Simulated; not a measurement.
Reactions of B$_{2}$BrFH$_{4}$Si, SMILES `FBB([SiH3])Br`.

Calculated with an electronic-structure code (gas phase, PBE0-D4/def2-TZVP geometries, no zero-point term in ΔE). CBS: MP2 limit from def2 TZ/QZ plus the TZ coupled-cluster correction, frozen cores. This one scheme is used for every species, atoms too. Open shells (•) are unrestricted, without spin–orbit coupling. Spin–orbit coupling would lower the free atoms: a little for B, F, Si; clearly for Br. Bonds to Br are less sure, by a few kJ/mol each and by 10 to 20 or more in all where they break to atoms, as the def2 sets lack core-valence functions. Scalar relativity is left out up to krypton. One conformer a species, not always the lowest. Close contacts that the SMILES don't draw, and that count in the energies: Br···B 2.32 Å in `BCBr`.

Task: Order these by ΔE at CCSD(T)/CBS, lowest first. (Best estimate.)
A. `FBB([SiH3])Br` → 2 B• + Br• + F• + 4 H• + Si•
B. `FBB([SiH3])Br` + `FBr` → `FBBr` + `FB([SiH3])Br`
C. `FBB([SiH3])Br` + H₂ → `FBB[SiH3]` + HBr
D. `FBB([SiH3])Br` + `BC` → `FBB[SiH3]` + `BCBr`
E. `FBB([SiH3])Br` + `F[Si](Cl)(Cl)Cl` → `FB[Si](Cl)(Cl)Cl` + `FB([SiH3])Br`
F. `FBB([SiH3])Br` + H–F → `FB([SiH3])Br` + `BF`

Result: B (-487.5 kJ/mol), F (-150.8 kJ/mol), E (+10.0 kJ/mol), C (+71.1 kJ/mol), D (+131.0 kJ/mol), A (+2998.1 kJ/mol).

Largest T1 diagnostic: 0.014, for `FBB[SiH3]`.

Wall times of runs on species here (2 to 9 atoms): PBE0-D4/def2-TZVP relaxation (13 runs), 0.15 s to 1.8 min each; PBE0-D4/def2-TZVP vibrational analysis (13 runs), 0.15 s to 3 min each. They ran on 2 to 4 threads of various AMD EPYC, Arm Neoverse and Intel Xeon processors (where recorded). Some hosts were shared with other jobs. The program was a development build.
